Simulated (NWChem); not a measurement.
System: AlNH5F; SMILES of its parts N.[F][AlH2]

NWChem printed, in part:

```
             Northwest Computational Chemistry Package (NWChem) 7.3.0
             --------------------------------------------------------

                             Geometry "geometry" -> ""
                             -------------------------

 Output coordinates in angstroms (scale by  1.889725989 to convert to a.u.)

  No.       Tag          Charge          X              Y              Z
 ---- ---------------- ---------- -------------- -------------- --------------
    1 Al                  13.0000    -0.64079700     0.29855400     0.00035700
    2 H                    1.0000    -1.41497100     0.18621400     1.39505000
    3 H                    1.0000    -1.41330500     0.18519000    -1.39517800
    4 F                    9.0000     0.71834100     1.30556900     0.00089400
    5 N                    7.0000     0.41522800    -1.46937600     0.00178500
    6 H                    1.0000     1.01605500    -1.52541700    -0.82265300
    7 H                    1.0000    -0.17882000    -2.29997600     0.00731100
    8 H                    1.0000     1.02274900    -1.51928000     0.82172000

 Effective nuclear repulsion energy (a.u.)     111.9790026987

                              NWChem Property Module
                              ----------------------

                                 NWChem DFT Module
                                 -----------------

 Summary of "ao basis" -> "ao basis" (spherical)
 ------------------------------------------------------------------------------
       Tag                 Description            Shells   Functions and Types
 ---------------- ------------------------------  ------  ---------------------
 Al                        def2-svpd                10       24   5s3p2d
 H                         def2-svpd                 4        8   2s2p
 F                         def2-svpd                 9       23   4s3p2d
 N                         def2-svpd                 8       20   4s2p2d

            General Information
            -------------------
          SCF calculation type: DFT
          Wavefunction type:  closed shell.
          No. of atoms     :     8
          No. of electrons :    34
           Alpha electrons :    17
            Beta electrons :    17
          Charge           :     0
          Spin multiplicity:     1
          Use of symmetry is: off; symmetry adaption is: off
          Maximum number of iterations: 150
          AO basis - number of functions:   107
                     number of shells:    47
          Convergence on energy requested:  1.00D-06
          Convergence on density requested:  1.00D-05
          Convergence on gradient requested:  5.00D-04

              XC Information
              --------------
                         B3LYP Method XC Potential
                     Hartree-Fock (Exact) Exchange  0.200
                        Slater Exchange Functional  0.800 local
                    Becke 1988 Exchange Functional  0.720 non-local
              Lee-Yang-Parr Correlation Functional  0.810
                  VWN I RPA Correlation Functional  0.190 local

             Grid Information
             ----------------
          Grid used for XC integration:  medium
          Radial quadrature: Mura-Knowles
          Angular quadrature: Lebedev.
          Tag              B.-S. Rad. Rad. Pts. Rad. Cut. Ang. Pts.
          ---              ---------- --------- --------- ---------
          Al                  1.25       88           9.0       590
          H                   0.35       45          11.0       434
          F                   0.50       49          11.0       434
          N                   0.65       49          10.0       434
          Grid pruning is: on
          Number of quadrature shells:   411
          Spatial weights used:  Erf1

      Superposition of Atomic Density Guess
      -------------------------------------

 Sum of atomic energies:        -397.82982285

      Non-variational initial energy
      ------------------------------

 Total energy =    -398.574912
 1-e energy   =    -773.773112
 2-e energy   =     263.219197
 HOMO         =      -0.352542
 LUMO         =       0.030149

   convergence    iter        energy       DeltaE   RMS-Dens  Diis-err
 ---------------- ----- ----------------- --------- --------- ---------
 d= 0,ls=0.0,diis     1   -399.9064076128 -5.12D+02  1.30D-02  6.16D-01
 d= 0,ls=0.0,diis     2   -399.8305998429  7.58D-02  6.10D-03  1.76D+00
 d= 0,ls=0.0,diis     3   -399.9768558429 -1.46D-01  7.61D-04  9.87D-03
 d= 0,ls=0.0,diis     4   -399.9776347043 -7.79D-04  2.26D-04  6.55D-04
 d= 0,ls=0.0,diis     5   -399.9776928338 -5.81D-05  8.46D-05  1.68D-04
  Resetting Diis
 d= 0,ls=0.0,diis     6   -399.9777106459 -1.78D-05  4.10D-05  1.30D-06
 d= 0,ls=0.0,diis     7   -399.9777108073 -1.61D-07  9.90D-06  5.05D-08

         Total DFT energy =     -399.977710807280
      One electron energy =     -776.940074447469
           Coulomb energy =      302.921298257666
    Exchange-Corr. energy =      -37.937937316165
 Nuclear repulsion energy =      111.979002698688

 Numeric. integr. density =       34.000007953818

                       DFT Final Molecular Orbital Analysis
                       ------------------------------------

 Vector   15  Occ=2.000000D+00  E=-3.702885D-01
              MO Center=  5.3D-01,  1.1D+00,  8.4D-04, r^2= 1.3D+00
   Bfn.  Coefficient  Atom+Function         Bfn.  Coefficient  Atom+Function
  ----- ------------  ---------------      ----- ------------  ---------------
    46      0.577167  4 F  py                49     -0.376883  4 F  py
    45     -0.211629  4 F  px                48      0.150548  4 F  px
    67      0.124305  5 N  s                 52     -0.116153  4 F  py
    69      0.105166  5 N  py                 3     -0.089525  1 Al s
     9      0.082173  1 Al px                25     -0.066860  2 H  s

 Vector   16  Occ=2.000000D+00  E=-3.208845D-01
              MO Center= -9.2D-01,  1.3D-01,  1.3D-04, r^2= 3.1D+00
   Bfn.  Coefficient  Atom+Function         Bfn.  Coefficient  Atom+Function
  ----- ------------  ---------------      ----- ------------  ---------------
     3      0.295097  1 Al s                 25      0.258054  2 H  s
    33      0.258098  3 H  s                 67      0.255578  5 N  s
    45     -0.231268  4 F  px                 2      0.179292  1 Al s
    69      0.178436  5 N  py                 9     -0.174426  1 Al px
    66     -0.152848  5 N  s                 48      0.143633  4 F  px

 Vector   17  Occ=2.000000D+00  E=-2.718646D-01
              MO Center= -1.2D+00,  2.2D-01,  1.9D-04, r^2= 2.9D+00
   Bfn.  Coefficient  Atom+Function         Bfn.  Coefficient  Atom+Function
  ----- ------------  ---------------      ----- ------------  ---------------
    25      0.324729  2 H  s                 33     -0.324696  3 H  s
    11      0.228457  1 Al pz                14      0.229112  1 Al pz
    26      0.186589  2 H  s                 34     -0.186549  3 H  s
    47      0.165456  4 F  pz                 8     -0.141782  1 Al pz
    50     -0.114538  4 F  pz                18      0.074426  1 Al d  1

 Vector   18  Occ=0.000000D+00  E=-3.040216D-02
              MO Center=  4.5D-01, -1.8D+00,  1.9D-03, r^2= 6.4D+00
   Bfn.  Coefficient  Atom+Function         Bfn.  Coefficient  Atom+Function
  ----- ------------  ---------------      ----- ------------  ---------------
    67      4.869025  5 N  s                  4     -2.237757  1 Al s
     5      1.380861  1 Al s                 93     -1.262418  7 H  s
    85     -1.145940  6 H  s                101     -1.145455  8 H  s
    98     -0.530826  7 H  py                91     -0.391735  6 H  pz
   107      0.389936  8 H  pz               105      0.329215  8 H  px

 Vector   19  Occ=0.000000D+00  E= 1.986992D-02
              MO Center= -7.5D-01,  5.3D-01, -5.8D-05, r^2= 7.3D+00
   Bfn.  Coefficient  Atom+Function         Bfn.  Coefficient  Atom+Function
  ----- ------------  ---------------      ----- ------------  ---------------
    67      1.203218  5 N  s                  5     -0.956689  1 Al s
    12     -0.801617  1 Al px                93     -0.692210  7 H  s
    44      0.540047  4 F  s                 13     -0.476400  1 Al py
    20      0.406423  1 Al d -2              98     -0.330023  7 H  py
    51     -0.280016  4 F  px                52     -0.278762  4 F  py

 Vector   20  Occ=0.000000D+00  E= 3.509896D-02
              MO Center= -1.4D+00, -2.4D-01, -1.2D-03, r^2= 9.3D+00
   Bfn.  Coefficient  Atom+Function         Bfn.  Coefficient  Atom+Function
  ----- ------------  ---------------      ----- ------------  ---------------
     4      2.962527  1 Al s                  5     -2.480627  1 Al s
    67      0.968626  5 N  s                 12      0.676640  1 Al px
    44     -0.632888  4 F  s                 22      0.488590  1 Al d  0
    85     -0.447327  6 H  s                101     -0.445524  8 H  s
    51      0.367811  4 F  px                89      0.337085  6 H  px

     Multipole analysis of the density
     ---------------------------------

     L   x y z        total         alpha         beta         nuclear
     -   - - -        -----         -----         ----         -------
     0   0 0 0     -0.000000    -17.000000    -17.000000     34.000000

     1   1 0 0      0.655899      0.258963      0.258963      0.137973
     1   0 1 0     -2.137756     -1.420766     -1.420766      0.703776
     1   0 0 1      0.001247     -0.029075     -0.029075      0.059398

     2   2 0 0    -21.156104    -41.466023    -41.466023     61.775943
     2   1 1 0     -3.279412      1.101151      1.101151     -5.481715
     2   1 0 1      0.002517     -0.014983     -0.014983      0.032483
     2   0 2 0    -15.410672    -81.995566    -81.995566    148.580459
     2   0 1 1     -0.008242      0.023401      0.023401     -0.055044
     2   0 0 2    -21.477167    -20.103258    -20.103258     18.729348

 *** CALLING NEW AORESP DRIVER FOR CLOSED AND OPEN SHELLS ***
 Entering AOResponse driver routine

--------------------------------------------------------------------------------

          -----------------------------------------------
          Solving response equations for perturbing field
          -----------------------------------------------

 number of frequencies:     1
 frequency in a.u.:  0.0000000E+00
 Perturbing field: electric
 Using El. Dipole Length Gauge

 Setting up CPKS with frequency omega =      0.00000000 a.u.

 STATIC response

                                NWChem CPHF Module
                                ------------------

  scftype          =     RHF
  nclosed          =       17
  nopen            =        0
  variables        =     1530
  # of vectors     =        3
  tolerance        = 0.10D-03
  level shift      = 0.00D+00
  max iterations   =       50
  max subspace     =       30

 SCF residual:    2.1372432970785356E-004

Iterative solution of linear equations
  No. of variables     1530
  No. of equations        3
  Maximum subspace       30
        Iterations       50
       Convergence  1.0D-04

   iter   nsub   residual    time
   ----  ------  --------  ---------
     1      3    1.05D+00      24.4
     2      6    1.49D+00      32.1
     3      9    4.89D-01      39.9
     4     12    3.27D-02      47.4
     5     15    3.96D-03      54.9
     6     18    9.57D-04      62.4
     7     21    8.13D-05      69.9

 Electric Dipole Response Matrix (nonzero elements):

              1        2        3
    1   40.0571  -2.1651   0.0007
    2   -2.1650  41.3548  -0.0024
    3    0.0007  -0.0024  41.6770

 ------------------------------------------
 average:        41.02965 + I       0.00000

 DFT Linear Response polarizability / au
 Frequency  =       0.0000000 / au
              X              Y              Z
 -----------------------------------------------
 X      40.0570822     -2.1650545      0.0007244
 Y      -2.1650478     41.3548327     -0.0024033
 Z       0.0007242     -0.0024031     41.6770201
 -----------------------------------------------
 Eigenvalues =      38.4457581     42.9661609     41.6770160
 Isotropic   =      41.0296450
 Anisotropic =       4.0334207
 -----------------------------------------------

 Magnetic Dipole Response Matrix (nonzero elements):

 Exiting AOResponse driver routine
```

Level: B3LYP/def2-SVPD. Geometry: optimised at PBE0/def2-SVP.

Which NWChem input produces such a log?

Several could match; the one computed here: the input that was run:
```
start job
memory heap 200 mb stack 900 mb global 1100 mb
geometry units angstroms noautosym nocenter noautoz
  Al    -0.640797     0.298554     0.000357
  H     -1.414971     0.186214     1.395050
  H     -1.413305     0.185190    -1.395178
  F      0.718341     1.305569     0.000894
  N      0.415228    -1.469376     0.001785
  H      1.016055    -1.525417    -0.822653
  H     -0.178820    -2.299976     0.007311
  H      1.022749    -1.519280     0.821720
end
basis spherical
  * library def2-svpd
end
dft
  xc b3lyp
  iterations 150
end
property
  response 1 0.0
end
task dft property
```
